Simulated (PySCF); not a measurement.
Compound: C₆H₄F₃P.
SMILES: `FC(F)(F)c1ccpcc1`

The closed-shell SCF was solved with PySCF and density fitting under several settings on one GFN2-xTB geometry (grid level 2 and gas phase unless stated).

| settings | basis functions | SCF cycles | E (Eh) | HOMO (eV) | LUMO (eV) | dipole (D) |
| --- | --- | --- | --- | --- | --- | --- |
| PBE0/pcSseg-1 | 197 | 14 | -871.1818 | -7.77 | -2.20 | 1.36 |
| PBE0/def2-SVPD | 245 | 14 | -870.7749 | -7.75 | -2.18 | 1.48 |
| HSE06/def2-SVPD | 245 | 14 | -870.8368 | -7.36 | -2.55 | 1.48 |
| BLYP/6-31G*, grid level 3, fitting basis def2-universal-jkfit | 152 | 13 | -871.7569 | -6.21 | -2.33 | 0.64 |
| mPW1PW91/def2-SVPD, grid level 3 | 245 | 14 | -871.3437 | -7.77 | -2.20 | 1.50 |
| PBE0/3-21G | 102 | 14 | -866.6115 | -7.70 | -1.94 | 0.99 |

Q: Estimate the rows for these settings: (1) WP04/6-31++G**; (2) PW91/pcSseg-1, IEF-PCM chloroform; (3) B97-D/pcSseg-1, IEF-PCM dichloromethane, grid level 4.

A: 
```json
{"settings": "WP04/6-31++G**", "basis functions": "208", "SCF cycles": "15", "E (Eh)": "-885.9982", "HOMO (eV)": "-8.78", "LUMO (eV)": "-4.16", "dipole (D)": "1.84"}
{"settings": "PW91/pcSseg-1, IEF-PCM chloroform", "basis functions": "197", "SCF cycles": "16", "E (Eh)": "-871.7053", "HOMO (eV)": "-6.70", "LUMO (eV)": "-2.83", "dipole (D)": "1.30"}
{"settings": "B97-D/pcSseg-1, IEF-PCM dichloromethane, grid level 4", "basis functions": "197", "SCF cycles": "15", "E (Eh)": "-871.5352", "HOMO (eV)": "-6.54", "LUMO (eV)": "-2.67", "dipole (D)": "1.32"}
```

Q: Over all rows, what range does the HOMO–LUMO gap span?

A: From 3.87 eV to 5.76 eV.

Q: And the dipole moment?

A: From 0.64 D (BLYP/6-31G*, grid level 3, fitting basis def2-universal-jkfit) to 1.84 D (WP04/6-31++G**); the largest is 2.88 times the smallest, and the median is 1.36 D.

Q: Compare two rows with the functional PBE0: PBE0/pcSseg-1 and PBE0/def2-SVPD. Which energy is lower, and by how much?

A: PBE0/pcSseg-1 (197 functions) lies 0.4069 Eh or 255 kcal/mol below PBE0/def2-SVPD (245 functions). The smaller set gives the lower energy; the two sets aren't nested, so the variational bound doesn't order them by size.

B97-D ran without the empirical dispersion term, which would shift the total energy alone. Cycle counts include a coarse-grid stage where the run had one. All basis functions are spherical, in the Pople sets too. WP04 was designed for NMR shieldings or shifts; total energies of different functionals aren't comparable. The species at its GFN2-xTB geometry.

The values belong to the conformer `[F:1][C:2]([F:3])([F:4])[c:5]1[cH:6][cH:7][p:8][cH:9][cH:10]1`: F1–C2–C5–C6 132°.

Cost: 9 timed runs behind this (inputs of 14 atoms) needed 24 to 97 s of wall time each (median 41 s), on one thread of Arm Neoverse V1 or Arm Neoverse V2 (where recorded). For example: PBE0/3-21G indirect spin-spin coupling, 24 s; PBE0/pcSseg-1 NMR shielding, 37 s; TDDFT PBE0/def2-SVPD, 40 s; B97-D/pcSseg-1 NMR shielding, 49 s; mPW1PW91/def2-SVPD NMR shielding, 57 s; TDDFT WP04/6-31++G**, 97 s. This isn't a like-for-like benchmark. Some hosts were shared with other jobs.
